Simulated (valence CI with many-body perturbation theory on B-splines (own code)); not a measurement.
**Which ion has this spectrum?**

A relativistic CI+MBPT calculation for an atom or ion with 8 electrons gives these levels (eV):

| J | Parity | E | g |
| --- | --- | --- | --- |
| 2 | even | 0 | 1.27 |
| 0 | even | 98 |  |
| 1 | even | 6013 | 1.44 |
| 2 | even | 6028 | 1.09 |
| 2 | odd | 6679 | 1.43 |
| 1 | odd | 6813 | 1.11 |
| 0 | even | 12113 |  |
| 0 | odd | 12723 |  |
| 1 | odd | 12766 | 1.23 |
| 0 | even | 13550 |  |
| 2 | odd | 15505 | 1.44 |
| 1 | odd | 15519 | 1.10 |
| 2 | even | 15707 | 1.11 |
| 1 | even | 15708 | 1.43 |

The energies are calculated, and their last digits are not significant.

Task: Which is it?
A. Cf90+
B. Bk89+
C. Fm92+
D. Lr95+

Result: C. Fm92+, ground level (2s^2 2p1/2^2 2p3/2^2) J=2.

Cost: the run behind this took 4.7 min on one thread of Intel Xeon at 2.3 GHz. The host was shared, so the time is rough.
